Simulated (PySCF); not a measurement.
## Spinor energies of Es⁹⁵⁺ (einsteinium, charge +95)

Start: [He] 2s2. Calculated with PySCF 2.14 in an even-tempered Gaussian basis (16 s from 26 bohr⁻², ratio 2.6; 14 p from 33 bohr⁻², ratio 2.6; 7 d from 34 bohr⁻², ratio 2.8; 4 f from 630 bohr⁻², ratio 2.8): generalised Hartree-Fock with the X2C-1e Hamiltonian and a Gaussian nucleus; spin-orbit coupling (SO) screened by Boettger's factors.

```tsv
spinor shell	electrons	ε, screened SO (eV)	weight of nominal j (screened SO)	rms radius, screened SO (bohr)
1s1/2	2	-153423.6	1.000	0.0135
2s1/2	2	-39008.8	1.000	0.0533
```

| quantity | screened SO |
| --- | --- |
| E (hartree) | -14356.88482 |
| M_J | 0 |
| ⟨J²⟩ | 0.000 |
| ⟨L²⟩ | 0.000 |
| ⟨S²⟩ | 0.000 |

Breit and QED terms are absent; they matter most for the inner s and p1/2 levels.

Densities and radii are taken from the X2C orbitals without a picture-change correction, which distorts them close to the nucleus.
